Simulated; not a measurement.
A nucleus of charge 108.8 with 107 electrons, 107 electrons, occupied as [Rn] 5f14 6d5 7s2. Calculated with a radial shooting solver on a logarithmic mesh with Libxc functionals: scalar-relativistic Kohn-Sham, PBE, spin-polarised, spherical densities, finite nucleus; open shells are filled with parallel spins first (spin-orbit coupling, left out, can overturn this in heavy ions); Fermi nuclear charge, rms radius 5.97 fm (estimated from 0.836 A^(1/3) + 0.57 fm).

Normalised radial functions P(r) = r R(r), r in bohr:

| r | 5f up | 6d down |
|---|---|---|
| 0.001363 | 0.0000 | 0.0001 |
| 0.0016 | 0.0000 | 0.0001 |
| 0.001863 | 0.0000 | 0.0001 |
| 0.002168 | 0.0000 | 0.0002 |
| 0.002545 | 0.0000 | 0.0003 |
| 0.002962 | 0.0000 | 0.0004 |
| 0.003449 | 0.0000 | 0.0006 |
| 0.004047 | 0.0000 | 0.0008 |
| 0.004712 | 0.0000 | 0.0012 |
| 0.005485 | 0.0001 | 0.0018 |
| 0.006437 | 0.0001 | 0.0027 |
| 0.007493 | 0.0002 | 0.0040 |
| 0.008723 | 0.0003 | 0.0058 |
| 0.01024 | 0.0005 | 0.0085 |
| 0.01192 | 0.0009 | 0.0123 |
| 0.01387 | 0.0015 | 0.0175 |
| 0.01628 | 0.0026 | 0.0251 |
| 0.01895 | 0.0043 | 0.0349 |
| 0.02207 | 0.0072 | 0.0478 |
| 0.02589 | 0.0121 | 0.0654 |
| 0.03014 | 0.0197 | 0.0861 |
| 0.03509 | 0.0314 | 0.1105 |
| 0.04118 | 0.0505 | 0.1388 |
| 0.04794 | 0.0775 | 0.1656 |
| 0.05581 | 0.1163 | 0.1881 |
| 0.0655 | 0.1733 | 0.2006 |
| 0.07625 | 0.2450 | 0.1943 |
| 0.08877 | 0.3341 | 0.1632 |
| 0.1042 | 0.4425 | 0.0991 |
| 0.1213 | 0.5493 | 0.0105 |
| 0.1412 | 0.6428 | -0.0941 |
| 0.1657 | 0.7011 | -0.1983 |
| 0.1929 | 0.6900 | -0.2623 |
| 0.2245 | 0.5893 | -0.2644 |
| 0.2635 | 0.3732 | -0.1828 |
| 0.3067 | 0.0714 | -0.0336 |
| 0.3571 | -0.2915 | 0.1506 |
| 0.4191 | -0.6809 | 0.3219 |
| 0.4879 | -0.9925 | 0.4030 |
| 0.5679 | -1.1928 | 0.3653 |
| 0.6665 | -1.2557 | 0.1953 |
| 0.7759 | -1.1840 | -0.0541 |
| 0.9033 | -1.0200 | -0.3313 |
| 1.06 | -0.7974 | -0.5893 |
| 1.234 | -0.5815 | -0.7570 |
| 1.437 | -0.3911 | -0.8301 |
| 1.686 | -0.2351 | -0.8110 |
| 1.963 | -0.1319 | -0.7240 |
| 2.285 | -0.0668 | -0.5970 |
| 2.681 | -0.0288 | -0.4474 |
| 3.121 | -0.0112 | -0.3120 |
| 3.634 | -0.0038 | -0.1985 |
| 4.264 | -0.0010 | -0.1103 |
| 4.964 | -0.0002 | -0.0557 |
| 5.779 | 0.0000 | -0.0242 |
| 6.782 | 0.0000 | -0.0084 |
| 7.895 | 0.0000 | -0.0025 |

5f up: eigenvalue -68.225 eV, 1 radial node at r = 0.317 bohr, <r> = 0.782 bohr, 90 % of the charge inside 1.19 bohr. 6d down (empty): eigenvalue -21.377 eV, 3 radial nodes at r = 0.123, 0.316, 0.753 bohr, <r> = 1.84 bohr, 90 % of the charge inside 2.77 bohr.

The run behind this took 0.66 s (wall time) on one thread (processor not recorded).
